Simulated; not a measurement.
All-electron atom: Os+ in [Xe] 4f14 5d6 6s1.

All-electron calculation, Dirac Kohn-Sham, exchange-only LDA, spin-unpolarised, spherical densities, point nucleus; open shells fill j = l - 1/2 first. Program: a radial shooting solver on a logarithmic mesh with Libxc functionals.

Energy parts (hartree):
part                   energy
total             -17263.7559
kinetic            19604.6418
electron-nucleus  -43265.2107
Hartree             6719.5724
exchange            -322.7594

Orbitals (lengths in bohr, moments of r in powers of bohr):
orbital  occ.  eigenvalue (hartree)       <r^4>   <1/r>      <r^2>
1s1/2       2             -2708.938   5.131e-07   90.45  0.0004338
2s1/2       2             -471.6571  0.00007595   22.09   0.006590
2p1/2       2             -451.6716  0.00004549   22.05   0.004688
2p3/2       4             -395.4562  0.00006786   18.31   0.005883
3s1/2       2             -109.9016    0.002791   8.107    0.04296
3p1/2       2             -100.9530    0.002450   8.023    0.03930
3p3/2       4             -88.69773    0.003293   7.051    0.04583
3d3/2       4             -73.67471    0.002213   6.949    0.03535
3d5/2       6             -71.01835    0.002421   6.723    0.03714
4s1/2       2             -23.34047     0.06456   3.419     0.2109
4p1/2       2             -19.58861     0.06986   3.310     0.2165
4p3/2       4             -16.70111     0.09386   2.969     0.2511
4d3/2       4             -10.53807      0.1171   2.760     0.2701
4d5/2       6             -10.00337      0.1284   2.680     0.2828
5s1/2       2              -3.59660       1.905   1.351      1.139
5p1/2       2              -2.43719       2.870   1.221      1.371
4f5/2       6              -2.19517      0.3154   2.257     0.3775
4f7/2       8              -2.09207      0.3369   2.224     0.3892
5p3/2       4              -1.98458       4.144   1.098      1.641
5d3/2       4              -0.49702       24.83  0.7579      3.603
5d5/2       2              -0.45760       29.58  0.7270      3.915
6s1/2       1              -0.45185       122.8  0.4522      8.917

The highest occupied level is 6s1/2 at -12.296 eV. The density falls to 0.001 e/bohr^3 at r = 4.19 bohr. Summed over all electrons, <r^2> = 53.52 bohr^2, which gives a Langevin (diamagnetic) susceptibility term of -42.4 x 10^-6 cm^3/mol.

The run behind this took 0.21 s of wall time on one thread of Intel Xeon Platinum 8488C. The host was shared with other jobs.
